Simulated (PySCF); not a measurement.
**Computed properties of CH₅Ge₂N, SMILES [CH]1[GeH2][GeH2][N]=1**

CH5Ge2N, SMILES [CH]1=[N][GeH2][GeH2]1. The structure is a stationary point at B3LYP-D3(BJ)/def2-SVP. This is a generated structure with no PubChem entry under its InChIKey; it may be hypothetical. The values are those of a single conformer. All values are computed for the isolated molecule unless a solvent is named; none is compared with measurement here.

**Structure.** The optimised structure has Cs symmetry. All 21 harmonic modes at B3LYP-D3(BJ)/def2-SVP (PySCF) are real, so it is a minimum. With heavy atoms numbered as in [CH:1]1=[N:2][GeH2:3][GeH2:4]1, the shortest bond between them is C1–N2 at 1.278 Å and the longest Ge3–Ge4 at 2.468 Å.

**Vibrations.** The strongest infrared lines (harmonic, unscaled, degenerate partners summed) lie at 2117 cm⁻¹ (168 km/mol, H 98 %), 2070 cm⁻¹ (159 km/mol, H 99 %), 872 cm⁻¹ (148 km/mol, H 96 %). The softest mode is at 189 cm⁻¹ and the zero-point energy is 31.6 kcal/mol.

**Electronic structure.** ωB97X/def2-TZVP (PySCF) places the frontier levels at -8.82 and 1.38 eV, a gap of 10.20 eV, and gives a dipole moment of 1.94 D and a mean polarisability of 80.1 bohr³. PBE/def2-TZVP (PySCF) at the same geometry gives -5.37 and -1.98 eV, so its gap is 6.81 eV narrower. An orbital gap is neither the optical nor the fundamental gap.

**Excitations.** TDA-B3LYP/def2-SVPD (PySCF) has S1 at 3.80 eV (326 nm, f = 0.001, dark); the most intense of the 10 singlets computed lies at 6.34 eV (f = 0.28). T1 (TDA) is at 3.10 eV, 0.70 eV under S1. TDA-PBE/def2-SVPD (PySCF) puts S1 at 3.70 eV. No vertical singlet excitation falls in the visible range (under 3.1 eV).

**NMR.** GIAO shifts at B3LYP/pcSseg-1 (PySCF) (non-relativistic, atoms alike by connectivity averaged): ¹³C at 210.0 ppm against TMS; ¹H from 6.2 to 10.0 ppm against TMS.
